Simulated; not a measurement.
Start from `C[SiH](C)[SiH2]F` and change one atom or group to get `C[SiH](F)[SiH2]F`.

PBE0-D4/def2-TZVP geometries, multiplicity 1. Each molecule was computed in one conformer, which needn't be the lowest.

```
                                                                                  property  `C[SiH](C)[SiH2]F`
                                                         HOMO energy (PBE/def2-TZVPP) / eV               -6.58
                                                       HOMO energy (B3LYP/def2-TZVPP) / eV               -7.59
                                                     HOMO–LUMO gap (B3LYP/def2-TZVPP) / eV                6.98
                                          size of the dipole moment (B3LYP/def2-TZVPP) / D                1.64
ideal-gas entropy at 298 K and 1 bar (rigid rotor, harmonic PBE0-D4/def2-TZVP) / J/(mol·K)                 389
                                                     HOMO energy (ωB97M-V/def2-TZVPP) / eV               -9.82
```

What does the change do to each property? (An estimate is asked.)

The calculation gave: 
```json
{"property": "HOMO energy (PBE/def2-TZVPP) / eV", "`C[SiH](F)[SiH2]F`": "-6.86", "shift": "-0.28"}
{"property": "HOMO energy (B3LYP/def2-TZVPP) / eV", "`C[SiH](F)[SiH2]F`": "-7.93", "shift": "-0.34"}
{"property": "HOMO–LUMO gap (B3LYP/def2-TZVPP) / eV", "`C[SiH](F)[SiH2]F`": "6.77", "shift": "-0.21"}
{"property": "size of the dipole moment (B3LYP/def2-TZVPP) / D", "`C[SiH](F)[SiH2]F`": "0.96", "shift": "-0.68"}
{"property": "ideal-gas entropy at 298 K and 1 bar (rigid rotor, harmonic PBE0-D4/def2-TZVP) / J/(mol·K)", "`C[SiH](F)[SiH2]F`": "373", "shift": "-16"}
{"property": "HOMO energy (ωB97M-V/def2-TZVPP) / eV", "`C[SiH](F)[SiH2]F`": "-10.17", "shift": "-0.35"}
```

With PBE0 the HOMO falls by 0.35 eV and the LUMO falls by 0.56 eV, so the gap narrows by about 0.21 eV. PBE moves the HOMO by -0.28 eV and ωB97M-V by -0.35 eV. The zero-point energy changes by -89.0 kJ/mol with -9 modes. Dipoles are sizes alone; their direction can turn. Modes under 60 cm⁻¹, often nearly free rotors, make the harmonic entropy too high.

B3LYP here is the variant with VWN-RPA as its local correlation; programs differ in this.

Positive LUMOs are unbound, so they and the gaps depend on the basis.

Wall-clock times of runs on species here (11 to 14 atoms): PBE0-D4/def2-TZVPP single point (2 runs), 2.9 to 7.5 s each; B97M-V/def2-TZVPP single point (2 runs), 9 to 20 s each; wB97M-V/def2-TZVPP single point (2 runs), 12 to 27 s each; PBE0-D4/def2-TZVP relaxation (2 runs), 21 to 58 s each; PBE0-D4/def2-TZVP vibrational analysis (2 runs), 2.2 to 6.3 min each. They ran on 4 threads of Arm Neoverse N1 or Arm Neoverse V1. The hosts were shared, and the program was a development build.
